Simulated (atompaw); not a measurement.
# Cd: PAW (atompaw) pseudisation with LDA (PW92), scalar-relativistic reference atom.

| Property | Result |
| --- | --- |
| Element | Cd |
| Generator | atompaw 4.2.0.5 |
| Type | PAW |
| Functional | LDA (PW92) |
| Relativity | scalar-relativistic |
| Frozen core | [Ar] 3d10 |
| Valence charge | 20 |
| Reference configuration | 4s2 4p6 4d10 5s1.75 5p0.25 |
| Partial waves | 4s (bound): rc 1.65 bohr; 5s (bound): rc 1.85 bohr; 4p (bound): rc 1.40 bohr; 5p (bound): rc 1.85 bohr; 4d (bound): rc 1.85 bohr; 4d channel at 0.3 Ry: rc 1.65 bohr |
| Local potential | troulliermartins scheme with l = 3 at 0 Ry, radius 1.45 bohr |
| Core correction | smooth core density matched at 1.70 bohr |
| Augmentation charge | besselshape compensation charge, radius 1.55 bohr; PAW radius 1.85 bohr; waves and projectors: custom rrkj vanderbiltortho |

All-electron outer shells of the reference configuration (LDA (PW92), scalar-relativistic, ld1.x):

```json
{"shell": "3p", "level (eV)": "-601.45", "outermost node (bohr)": "0.14", "outermost maximum (bohr)": "0.32"}
{"shell": "3d", "level (eV)": "-394.51", "outermost node (bohr)": "–", "outermost maximum (bohr)": "0.27"}
{"shell": "4s", "level (eV)": "-106.37", "outermost node (bohr)": "0.43", "outermost maximum (bohr)": "0.79"}
{"shell": "4p", "level (eV)": "-67.51", "outermost node (bohr)": "0.43", "outermost maximum (bohr)": "0.84"}
{"shell": "4d", "level (eV)": "-12.41", "outermost node (bohr)": "0.42", "outermost maximum (bohr)": "0.98"}
{"shell": "5s", "level (eV)": "-6.30", "outermost node (bohr)": "1.06", "outermost maximum (bohr)": "2.32"}
{"shell": "5p", "level (eV)": "-1.60", "outermost node (bohr)": "1.20", "outermost maximum (bohr)": "3.21"}
```

(1) Does this generation succeed?

Results:

(1) No. atompaw 4.2.0.5 stopped with "atompaw: The overlap operator has at least one negative eigenvalue!": the overlap operator built from these waves and projectors is not positive definite.

Run time: the atompaw run behind this lasted 3.1 s of wall time on one thread (processor not recorded).
